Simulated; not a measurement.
Reactions of CH₃ClO₃ (`OC(O)(O)Cl`).

Computed with an electronic-structure code on PBE0-D4/def2-TZVP structures; ΔE is electronic, products minus reactants. CCSD(T)/CBS adds triple-zeta CCSD(T) − MP2 to the extrapolated MP2 energy (def2 sets, frozen cores). This one scheme is used for every species, atoms too. Open shells (•) are unrestricted, without spin–orbit coupling. Spin–orbit coupling would lower the free atoms: a little for C, Cl, O. def2 core potentials past Kr. For I outer-core shells are correlated without core-valence functions, so the limit isn't a true one: a few kJ/mol of doubt a bond, and 10 to 20 or more in all where bonds break to atoms. Each species was taken in one conformer, which may not be the lowest.

Problem. Order these by ΔE at CCSD(T)/CBS, lowest first. (Estimate.)
A. `OC(O)(O)Cl` → C• + Cl• + 3 H• + 3 O•
B. `OC(O)(O)Cl` + H₂ → `OC(O)Cl` + H₂O
C. `OC(O)(O)Cl` + silanol → `OC(O)(O)O[SiH3]` + HCl
D. `OC(O)(O)Cl` + HI → `OC(O)(O)I` + HCl
E. `OC(O)(O)Cl` + HCl → `OC(O)(Cl)Cl` + H₂O

Solution. B (-12.1 kcal/mol), C (-6.5 kcal/mol), D (-1.2 kcal/mol), E (+9.4 kcal/mol), A (+715.9 kcal/mol).

Largest T1 diagnostic: 0.012, for `OC(O)(O)O[SiH3]`.

Wall-clock times of runs on species here (2 to 12 atoms): PBE0-D4/def2-TZVP relaxation (10 runs), 0.15 to 34 s each; PBE0-D4/def2-TZVP vibrational analysis (9 runs), 0.15 s to 2.6 min each. They ran on 2 to 4 threads of Arm Neoverse V1 or Arm Neoverse V2 (where recorded). Some hosts were shared, so the times are rough. The program was a development build.
